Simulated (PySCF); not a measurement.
## A survey of ³³S NMR shifts

Calculated, not measured (PySCF 2.14): geometry: GFN2-xTB, shielding tensors at PBE0/pcSseg-1 (GIAO). Fast rotation and ring inversion assumed for equivalent nuclei, a single conformation, relativity neglected, in vacuum.

Shieldings were converted by a linear fit to measured shifts: ³³S (scatter 33.3 ppm rms vs sulfate, solution or neat liquid). A few per cent of atoms miss by over 2 rms, more outside the fitted compound classes.

(1) Give the ³³S shifts of `CS[Si@@H]1C[C@H]1C#N`, `O=S(=O)(O)c1ccco1`, `S[SiH]1OCCO1`.

(2) Order these by ³³S shift, lowest first.
A. COc1nsc(F)n1
B. [SiH3][Si]1([SiH3])[SiH2]CS1
C. CC(C)(C)S[SiH2]C(F)(F)F
D. C[Si@@](O)(S)C=O

## Answers

(1) 
```tsv
compound	environment	δ (ppm)
CS[Si@@H]1C[C@H]1C#N	sulfur bonded to C, Si	-487
O=S(=O)(O)c1ccco1	sulfonyl sulfur	-43
S[SiH]1OCCO1	sulfur bonded to Si, H	-498
```

(2) D (-523 ppm, sulfur bonded to Si, H), B (-467 ppm, sulfur bonded to C, Si, in a 4-membered ring), C (-367 ppm, sulfur bonded to C, Si), A (-7 ppm, aromatic ring sulfur).

Time and hardware: 7 timed runs behind this (PBE0/pcSseg-1 NMR shielding; inputs of 11 to 21 atoms) took 21 to 98 s of wall time each (median 27 s), on one thread of various Arm Neoverse and Intel Xeon processors (where recorded). Some hosts were shared, so the times are rough.
